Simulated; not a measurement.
Neutral flerovium inside a hard spherical wall (all orbitals vanish at R), configuration held at [Rn] 5f14 6d10 7s2 7p2 and not refilled when levels cross. All-electron calculation, scalar-relativistic Kohn-Sham, PBE, spin-polarised, spherical densities, point nucleus; open shells are filled with parallel spins first (spin-orbit coupling, left out, can overturn this in heavy ions). Program: a radial shooting solver on a logarithmic mesh with Libxc functionals. Eigenvalues in eV for spin up, with the zero of energy where the potential of the charges vanishes at infinity; a dash marks a level that is unbound or too diffuse for the functional's potential to be trusted. A positive occupied level is held by the wall or, in an anion where self-interaction has pushed it up, behind a barrier. The pressure on the wall is -dE/dV.

R (bohr)  E (hartree)  kinetic (hartree)    e(6p)    e(6d)    e(7s)   e(7p)  e(7d, empty)  e(6f, empty)  pressure (GPa)
free      -49435.8961          68228.965  -77.270  -17.066  -16.026  -3.610             -             -               0
15        -49435.8961          68228.967  -77.268  -17.064  -16.024  -3.609         0.695         2.029        < 0.0001
10        -49435.8948          68228.976  -77.166  -16.965  -15.933  -3.527         1.770         4.255          0.0296
8         -49435.8871          68229.022  -76.835  -16.643  -15.647  -3.226         3.253         6.496           0.313
6         -49435.8328          68229.289  -75.668  -15.534  -14.688  -1.867         7.514        11.044            4.20
5         -49435.7093          68229.890  -74.114  -14.103  -13.416   0.384        13.074        15.434            20.2
4         -49435.2279          68232.282  -70.198  -10.569   -9.879   6.846        26.336        23.775             138
3.5       -49434.4810          68235.890  -65.874   -6.600   -5.380  14.716        40.422        31.564             430
3         -49432.5912          68244.567  -57.961    1.098    4.380  31.017        66.536        45.117            1550
2.5       -49427.2061          68267.655  -42.869   17.537   28.079  68.376        119.64        71.713            6730

Run times: 10 timed runs behind this took 0.42 to 0.49 s of wall time each (median 0.46 s), on one thread (processor not recorded).
